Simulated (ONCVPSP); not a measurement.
Transferability test, ONCV potential for einsteinium

```json
{
 "Element": "Es",
 "Generator": "ONCVPSP 4.0.1",
 "Type": "optimised norm-conserving Vanderbilt (ONCV)",
 "Functional": "PW91",
 "Relativity": "fully relativistic",
 "Frozen core": "[Xe] 4f14 5d10",
 "Valence charge": "21",
 "Reference configuration": "5f11 6s2 6p6 7s2",
 "Partial waves": "6s+7s: rc 1.60 bohr, ncon 3, nbas 6, qcut 6 1/bohr, 2 projectors; 6p: rc 2.30 bohr, ncon 3, nbas 8, qcut 6.7 1/bohr, 2 projectors, debl 1.6 Ha; d scattering state at 0.22 Ha: rc 2.05 bohr, ncon 4, nbas 7, qcut 5.4 1/bohr, 2 projectors, debl 1.2 Ha; 5f: rc 1.35 bohr, ncon 4, nbas 9, qcut 15.3 1/bohr, 2 projectors, debl 3.4 Ha",
 "Local potential": "polynomial inside 0.95 bohr (lpopt 5, dvloc0 3 Ha)",
 "Core correction": "Teter function, fcfact 1.75, rcfact 1.4"
}
```

Open shells are filled in proportion to 2j + 1.

In the d channel the program set the typed energies aside and used 0.050, 1.250 Ha (j = l + 1/2; the other j can differ).

Energies are relative to the spin-unpolarised reference configuration 5f11 6s2 6p6 7s2; without spin polarisation the order of configurations can differ from experiment. Not all tests gave a result: 1 of 4 tests not solved or not reliable.

| valence configuration | charge | ΔE all-electron (eV) | error AE − PS (meV) |
| --- | --- | --- | --- |
| 5f11 6s2 6p6 7s1 | +1 | 6.731 | +0.6 |
| 5f11 6s2 6p6 7s0 | +2 | 19.274 | +1.0 |
| 5f11 6s1 6p6 7s2 | +1 | 63.627 | -1.9 |

Levels in the configuration 5f11 6s1 6p6 7s2:

| level | all-electron (eV) | pseudo (eV) |
| --- | --- | --- |
| 5f j=7/2 | -15.497 | -15.486 |
| 5f j=5/2 | -17.352 | -17.339 |
| 6s j=1/2 | -69.689 | -69.695 |
| 6p j=3/2 | -32.300 | -32.331 |
| 6p j=1/2 | -46.747 | -46.775 |
| 7s j=1/2 | -11.011 | -11.011 |

Note: ghosts flagged at negative energy: s at -399.8 eV, p3/2 at -120.9 eV, p1/2 at -42.6 eV; GHOST(+) flagged for d5/2 at 46.0 eV, d3/2 at 63.3 eV. A true bound ghost makes a file unfit for plane-wave use.

Timing: the ONCVPSP run behind this needed 8.7 s of wall time on one thread (processor not recorded).
